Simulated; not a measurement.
All-electron atom: Cf III in [Rn] 5f10.

Calculated with a radial shooting solver on a logarithmic mesh with Libxc functionals: scalar-relativistic Kohn-Sham, PBEsol, spin-polarised, spherical densities, finite nucleus; open shells are filled with parallel spins first (spin-orbit coupling, left out, can overturn this in heavy ions); Fermi nuclear charge, rms radius 5.84 fm (estimated from 0.836 A^(1/3) + 0.57 fm).

Energy parts (hartree):
part                       energy
total                 -32904.6501
kinetic                39769.2089
electron-nucleus      -84245.1766
Hartree                12093.3459
exchange-correlation    -522.0282

Orbitals (lengths in bohr, moments of r in powers of bohr; r(max) is where P^2 peaks; r(90%) holds 90 % of the orbital's charge):
| orbital | occ. | eigenvalue (hartree) | r(max) | r(90%) | <1/r> |
|---|---|---|---|---|---|
| 1s up | 1 | -4977.982 | 0.007215 | 0.0231 | 137.9 |
| 1s down | 1 | -4977.983 | 0.007215 | 0.0231 | 137.9 |
| 2s up | 1 | -954.5225 | 0.04371 | 0.0815 | 32.57 |
| 2s down | 1 | -954.5217 | 0.04371 | 0.0815 | 32.57 |
| 2p up | 3 | -774.6399 | 0.03807 | 0.0809 | 26.20 |
| 2p down | 3 | -774.6391 | 0.03807 | 0.0809 | 26.20 |
| 3s up | 1 | -246.1889 | 0.1243 | 0.198 | 11.93 |
| 3s down | 1 | -246.1704 | 0.1243 | 0.198 | 11.93 |
| 3p up | 3 | -196.9735 | 0.1286 | 0.210 | 10.16 |
| 3p down | 3 | -196.9540 | 0.1286 | 0.210 | 10.16 |
| 3d up | 5 | -158.2596 | 0.1055 | 0.198 | 9.354 |
| 3d down | 5 | -158.2440 | 0.1055 | 0.198 | 9.355 |
| 4s up | 1 | -65.32624 | 0.2758 | 0.413 | 5.228 |
| 4s down | 1 | -65.31379 | 0.2758 | 0.413 | 5.228 |
| 4p up | 3 | -49.28546 | 0.2979 | 0.453 | 4.519 |
| 4p down | 3 | -49.27467 | 0.2979 | 0.453 | 4.519 |
| 4d up | 5 | -34.55189 | 0.3004 | 0.479 | 4.079 |
| 4d down | 5 | -34.53986 | 0.3004 | 0.479 | 4.079 |
| 4f up | 7 | -19.46017 | 0.2576 | 0.485 | 3.741 |
| 4f down | 7 | -19.44188 | 0.2576 | 0.485 | 3.741 |
| 5s up | 1 | -15.29313 | 0.5637 | 0.831 | 2.407 |
| 5s down | 1 | -15.23600 | 0.5632 | 0.830 | 2.411 |
| 5p up | 3 | -10.18590 | 0.6298 | 0.948 | 2.053 |
| 5p down | 3 | -10.11349 | 0.6291 | 0.947 | 2.057 |
| 5d up | 5 | -5.20434 | 0.7043 | 1.12 | 1.720 |
| 5d down | 5 | -5.11981 | 0.7031 | 1.12 | 1.723 |
| 5f up | 7 | -0.70980 | 0.8720 | 1.89 | 1.147 |
| 5f down | 3 | -0.62900 | 0.8716 | 1.95 | 1.131 |
| 6s up | 1 | -2.62544 | 1.186 | 1.85 | 1.020 |
| 6s down | 1 | -2.54916 | 1.189 | 1.86 | 1.013 |
| 6p up | 3 | -1.43949 | 1.440 | 2.37 | 0.7888 |
| 6p down | 3 | -1.38482 | 1.450 | 2.40 | 0.7782 |

The highest occupied level is 5f down at -17.116 eV. The density falls to 0.001 e/bohr^3 at r = 3.56 bohr. The spin density at the nucleus is -12.51 e/bohr^3 (1s 0.02, 2s -2.58, 3s -15.35, 4s 13.35, 5s -53.98, 6s 46.02). The electron density at the nucleus is 1.147e+07 e/bohr^3 (large components only). Spin moment in Bohr magnetons: 4. For comparison, the ionisation energy in NIST's Atomic Spectra Database is 22.4 eV (semi-empirical). In exact Kohn-Sham theory the highest level is minus the ionisation energy, but local and semilocal functionals leave it too shallow, through self-interaction and a potential that decays too fast; potentials with the right tail come closer.

Timing: the run behind this took 0.32 s of wall time on one thread (processor not recorded).
